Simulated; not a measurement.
Two structures of CH$_{5}$ClFSi (charge -1), closed shell, reached by relaxing down either side of one saddle point (PBE0-D4/def2-TZVPD). Energies are electronic, without zero-point energy. Program: an electronic-structure code. Basis: def2-TZVPPD and def2-QZVPPD. Cores are frozen in the correlated methods. Extrapolation: Hartree–Fock as exp(−7.88 √X), correlation as X^−2.97. First:

```
9
angstrom
F -1.8686 -0.8599 0.7066
C -1.0397 -0.0465 -0.1010
Si 0.8103 -0.1867 0.3354
Cl 0.8157 1.5899 -1.7091
H -1.2042 -0.3329 -1.1414
H -1.3759 0.9861 0.0112
H 1.6913 -0.9208 -0.6101
H 0.7219 -1.1935 1.4827
H 1.4490 0.9642 1.0257
```

Second:

```
9
angstrom
F -0.9630 -1.4972 0.6326
C -0.6231 0.6250 -0.5855
Si 0.5014 -0.5333 0.4901
Cl 0.1052 2.1197 -1.2911
H -1.0226 0.0617 -1.4294
H -1.4731 0.9605 0.0094
H 1.1937 -1.7241 -0.1393
H 0.5234 -0.3903 1.9976
H 1.7581 0.3780 0.3156
```

Q: Which bonds change from the first to the second?

A: [CH₅FSi ([F][CH2][SiH3]) + Cl]⁻ → [CH₅ClFSi ([F][SiH3][CH2][Cl])]⁻; bonds formed: F1–Si3, C2–Cl4; bonds broken: F1–C2.

Q: Give the saddle point's structure and its height above each. (Judge from chemistry; the value comes from the calculation.)

A: By the calculation: 22.59 kcal/mol above the first and 26.20 kcal/mol above the second (CCSD(T) at an estimated basis limit (MP2 extrapolated from triple and quadruple zeta, plus CCSD(T) − MP2 in triple zeta)).
F1  (-1.315, -1.268, 0.382)
C2  (-0.725, 0.280, -0.402)
Si3  (0.749, -0.401, 0.485)
Cl4  (0.050, 2.261, -1.401)
H5  (-0.985, -0.039, -1.397)
H6  (-1.453, 0.896, 0.099)
H7  (1.172, -1.722, -0.059)
H8  (0.540, -0.470, 1.960)
H9  (1.967, 0.462, 0.333)
(Å)

The T1 diagnostic stays at or below 0.018.

Labels in which every atom is bracketed show which atoms are joined, not bond orders.

For scale, one of the runs: CCSD(T)/def2-TZVPPD, 261 basis functions, launched by `dft run in.yaml --threads 4 --pin off --events-out ev --progress --plain --max-ram 9574MiB`. The run took 2.9 min on 4 CPU threads of an Intel Xeon (shared host), with 6 GiB of host memory at its peak.
